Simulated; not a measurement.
## Ligand exchange: GeH2(GeH3)(OH) + GaH(OH)2 → Ge2H6O2 + GaH2(OH)

Species: GeH2(GeH3)(OH), singlet; GaH(OH)2, singlet; Ge2H6O2 `[OH][GeH2][GeH2][OH]`, singlet; GaH2(OH), singlet. The partners trade H for OH: Ge–H and Ga–OH bonds give way to Ge–OH and Ga–H.

Shapes, held fixed at every level: PBE0-D4/def2-TZVP. Flexible molecules stand in one conformer, not always the lowest. Programs: an electronic-structure code. The zero-point and thermal change to 298 K, harmonic and unscaled (PBE0-D4/def2-TZVP), is -1.4 kJ/mol.

```json
{"level": "SPW92/def2-TZVPP", "kind": "LDA", "ΔH(298 K) (kJ/mol)": "+54.0", "less CCSD(T)/def2-TZVPP": "+0.1", "core time (sum over the molecules)": "19 s"}
{"level": "PBE-D4/def2-TZVPP", "kind": "GGA", "ΔH(298 K) (kJ/mol)": "+48.5", "less CCSD(T)/def2-TZVPP": "-5.4", "core time (sum over the molecules)": "33 s"}
{"level": "r2SCAN-D4/def2-TZVPP", "kind": "meta-GGA", "ΔH(298 K) (kJ/mol)": "+51.8", "less CCSD(T)/def2-TZVPP": "-2.1", "core time (sum over the molecules)": "56 s"}
{"level": "B3LYP-D4/def2-TZVPP", "kind": "global hybrid", "ΔH(298 K) (kJ/mol)": "+47.8", "less CCSD(T)/def2-TZVPP": "-6.1", "core time (sum over the molecules)": "58 s"}
{"level": "BHLYP-D4/def2-TZVPP", "kind": "global hybrid", "ΔH(298 K) (kJ/mol)": "+48.7", "less CCSD(T)/def2-TZVPP": "-5.2", "core time (sum over the molecules)": "42 s"}
{"level": "PBE0-D4/def2-TZVPP", "kind": "global hybrid", "ΔH(298 K) (kJ/mol)": "+49.9", "less CCSD(T)/def2-TZVPP": "-4.0", "core time (sum over the molecules)": "44 s"}
{"level": "CCSD(T)/def2-SVP", "kind": "coupled cluster or CI", "ΔH(298 K) (kJ/mol)": "+60.8", "less CCSD(T)/def2-TZVPP": "+6.9", "core time (sum over the molecules)": "1.8 min"}
{"level": "CCSD(T)/def2-TZVPP", "kind": "coupled cluster or CI", "ΔH(298 K) (kJ/mol)": "+53.9", "less CCSD(T)/def2-TZVPP": "0.0", "core time (sum over the molecules)": "26 min"}
```

The highest level, CCSD(T)/def2-TZVPP, gives ΔH(298 K) = +53.9 kJ/mol; the levels span +47.8 to +60.8. The column of differences is taken from that level and isn't an error. No measured value is set beside it here. Relativity is left out for Ga, Ge. Outer-core shells of Ga, Ge are correlated in most correlated rows, in sets that cover them unevenly. Core time is wall time times threads, on shared x86 and Arm servers, and rough.

Run times: 36 timed runs behind this (inputs of 5 to 10 atoms) took 0.96 s to 3.1 min of wall time each (median 2.9 s), on 2 to 4 threads of AMD EPYC 7B13 or Arm Neoverse V1 (where recorded). Of these: PBE-D4/def2-TZVPP single point (4 runs), 1 to 2.4 s each; BHLYP-D4/def2-TZVPP single point (4 runs), 1.1 to 3.3 s each; r2SCAN-D4/def2-TZVPP single point (4 runs), 2 to 4.4 s each; B3LYP-D4/def2-TZVPP single point (4 runs), 1.4 to 4.5 s each; CCSD(T)/def2-TZVPP single point (4 runs), 14 s to 3.1 min each; PBE0-D4/def2-TZVP vibrational analysis (4 runs), 31 s to 2.1 min each. Each time covers all that its run computed. Some hosts were shared with other jobs. The program was a development build.
